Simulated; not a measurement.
Results of a calculation; reference values are marked as such.
Problem. Orbital eigenvalues (eV) of the radon ion Rn74+, [Ne] 3s2, of relativity; Dirac values are averaged over j with weights 2j + 1. Spin-unpolarised spherical Kohn-Sham, PBE, point nucleus unless stated (finite: rms radius 5.6915 fm), a radial shooting solver on a logarithmic mesh with Libxc functionals. A level marked "c x" has the speed of light scaled by that factor.

| shell | non-rel. |
|---|---|
| 1s | -94081 |
| 2s | -21315 |
| 2p | -20888 |
| 3s | -9035.4 |
| 3p (empty) | -8879.7 |
| 4s (empty) | -4966.7 |

Give the values at the level "Dirac, c x 1.25".

Solution. 
shell       Dirac, c x 1.25  change of magnitude (%)
1s                  -100770                    +7.11
2s                   -23230                    +8.99
2p                   -21635                    +3.58
3s                  -9654.4                    +6.85
3p (empty)          -9174.2                    +3.32
4s (empty)          -5235.3                    +5.41

Run times: of two timed runs behind this, the shorter needed 0.04 s of wall time and the longer 0.05 s, on one thread (processor not recorded).
